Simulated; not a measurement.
CH7AlFGaSi2, SMILES `C[Si]1([SiH2]F)[AlH][GaH]1`, relaxed with RKS PBE0-D4/def2-TZVP from a GFN2-xTB geometry. The force threshold is 0.005 eV/Å; the program also tests the step.

Charge 0, multiplicity 1.

Start:

```xyz
13

C     0.422    0.620    2.426
Si   -0.349    0.838    0.642
Si    1.122   -0.625   -0.568
F     0.623   -0.267   -2.180
Al   -2.046   -0.631   -0.274
Ga   -1.256    1.097   -2.341
H     1.391    1.111    2.506
H     0.566   -0.425    2.693
H    -0.222    1.063    3.182
H     2.515   -0.170   -0.736
H     1.271   -2.076   -0.778
H    -3.116   -1.883   -0.457
H    -0.920    1.349   -4.117
```

(1) By how much does the energy fall, and how many steps does the optimiser take? (Best estimate.)

(2) Which bonds change most? (An estimate is asked.)

(3) Give the relaxed structure. (Estimate.)

Results:

(1) Computed: 176.73 kJ/mol, in 28 steps, 1 of them rejected.

(2) The calculation gave: Si2–Ga6 from 3.128 to 2.338 Å; Si3–Al5 from 3.181 to 2.599 Å; Al5–Ga6 from 2.807 to 2.485 Å; Ga6–H13 from 1.825 to 1.563 Å.

(3) Computed: 
```xyz
13

C     0.472    1.099    2.054
Si   -0.291    0.611    0.392
Si    1.016   -0.937   -0.735
F     1.911   -0.578   -2.020
Al   -1.572   -1.144   -0.845
Ga   -1.244    1.177   -1.666
H     1.287    1.811    1.905
H     0.857    0.225    2.584
H    -0.288    1.576    2.676
H     1.898   -1.728    0.162
H     0.070   -2.044   -1.283
H    -2.385   -2.505   -0.768
H    -1.730    2.436   -2.456
```

Wall times of runs on this molecule (13 atoms): PBE0-D4/def2-TZVP relaxation, 83 s; PBE0-D4/def2-TZVP vibrational analysis, 1.7 min. They ran on one NVIDIA H100 GPU, with 2 threads of AMD EPYC 7R13. The hosts and some GPUs were shared, so the times are rough. The program was a development build.
